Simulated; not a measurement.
Program: an electronic-structure code. Geometries: PBE0-D4/def2-TZVP. ΔE: electronic, gas phase. CCSD(T)/CBS is the MP2 limit (def2-TZVPP, def2-QZVPP) plus CCSD(T) − MP2 in def2-TZVPP, frozen cores. DFT in def2-TZVPP. def2 core potentials past Kr. For In outer-core shells are correlated without core-valence functions, which leaves a few kJ/mol of doubt a bond. One conformer a species, not always the lowest.

Consider the redistribution: `CCOBS` + `C[O][InH2]` → `COBS` + `CC[O][InH2]`.

```csv
level,ΔE (eV)
r2SCAN,0.04
MP2/def2-QZVPP,0.03
```

What does CCSD(T)/CBS give? (Best estimate.)

Computed: +0.03 eV. The listed levels differ from it by 0.01, 0.00 eV.

Largest T1 diagnostic among the species: 0.017.

CCSD(T)/CBS has its own doubt, a few kJ/mol and more with outer-core shells, so smaller differences from it don't rank the levels.

Wall times of runs on species here: PBE0-D4/def2-TZVP vibrational analysis (3 runs), 48 s to 5.3 min each. They ran on 2 to 4 threads of Arm Neoverse V2 (where recorded). Some shared hosts; development build.
